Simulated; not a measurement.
Two isomers of CH5AsSe: A = `C[Se][AsH2]`, B = `C[AsH][SeH]`.

Program: an electronic-structure code. Geometries: PBE0-D4/def2-TZVP. ΔE: electronic, gas phase. CBS: MP2 limit from def2 TZ/QZ plus the TZ coupled-cluster correction, frozen cores. DFT in def2-TZVPP. B3LYP here is the variant with VWN-RPA as its local correlation; programs differ in this. For As, Se outer-core shells are correlated without core-valence functions, which leaves a few kJ/mol of doubt a bond. Scalar relativity is left out up to krypton. One conformer a species, not always the lowest.

A:

```xyz
8

C    -0.173   -0.082   -1.484
Se    0.340    1.106   -0.022
As    0.019   -0.469    1.722
H    -0.085    0.510   -2.396
H     0.502   -0.934   -1.538
H    -1.202   -0.413   -1.365
H     1.337   -0.193    2.433
H    -0.737    0.475    2.649
```

B:

```xyz
8

C    -0.3134   -0.8524    0.7678
As   -0.5022    0.9572    0.0184
Se    1.1168    0.8154   -1.7236
H    -0.8240   -0.8769    1.7332
H     0.7298   -1.1336    0.8974
H    -0.7991   -1.5544    0.0904
H     0.4785    1.6066    0.9882
H     0.1136    1.0381   -2.7718
```

Which is lower in electronic energy at CCSD(T)/CBS, and by how much? (Best estimate.)

The calculation gave: B, by 24.2 kJ/mol.

Give E(B) − E(A) in kJ/mol with B3LYP, CCSD(T)/def2-TZVPP, BLYP-D4, PBE-D4, MP2/def2-TZVPP, CCSD(T)/def2-SVP, ωB97M-V. (Estimate.)

Computed: B3LYP -22.5, CCSD(T)/def2-TZVPP -24.8, BLYP-D4 -21.7, PBE-D4 -22.4, MP2/def2-TZVPP -25.8, CCSD(T)/def2-SVP -23.9, ωB97M-V -24.5. None reverses the order clearly.

Does the order hold for the free energy at 298.15 K (harmonic terms from PBE0-D4)? (Estimate.)

The calculation gave: Yes: G(B) − G(A) = -23.2 kJ/mol, for one conformer each.

Largest T1 diagnostic: 0.010.

Leaving LDA and LC-ωPBE aside and taking each functional with its dispersion term where it has one, the values spread over 3.0 kJ/mol, from PBE-QIDH to BLYP-D4.

Wall-clock times of runs on species here (8 atoms): BLYP-D4/def2-TZVPP single point (2 runs), 1.4 s each; LC-wPBE/def2-TZVPP single point (2 runs), 1.8 to 2.3 s each; CCSD(T)/def2-SVP single point (2 runs), 4.1 to 5 s each; B97M-V/def2-TZVPP single point (2 runs), 4.7 to 6.5 s each; PBE0-D4/def2-TZVP relaxation (2 runs), 25 to 36 s each; PBE0-D4/def2-TZVP vibrational analysis (2 runs), 78 s to 1.7 min each. They ran on 4 threads of Intel Xeon Platinum 8488C (where recorded). Some hosts were shared, so the times are rough. The program was a development build.
